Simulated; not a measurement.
Task: Isoelectronic series with 19 electrons, all held in the configuration [Ar] 3d1, which need not be the ground one along the series. All-electron calculation, scalar-relativistic Kohn-Sham, PBE, spin-unpolarised, spherical densities, point nucleus. Program: a radial shooting solver on a logarithmic mesh with Libxc functionals. Total energies (hartree) and mean radii <r> (bohr):

ion    E (hartree)      3d      3p      3s
Er49+  -10862.9790  0.1829  0.2066  0.2106
Ta54+  -12735.3066  0.1676  0.1892  0.1921
Pt59+  -14789.8953  0.1547  0.1743  0.1760
Bi64+  -17039.2392  0.1435  0.1614  0.1619
Np74+  -22186.9796  0.1252  0.1400  0.1380
Cf79+  -25128.4599  0.1176  0.1311  0.1277
Lr84+  -28354.5370  0.1108  0.1230  0.1182

Estimate the row of Ra69+.

Result: E (hartree) -19498.6078; 3d 0.1337; 3p 0.1501; 3s 0.1493.

Timing: 8 timed runs behind this took 0.1 to 0.11 s of wall time each (median 0.1 s), on one thread (processor not recorded).
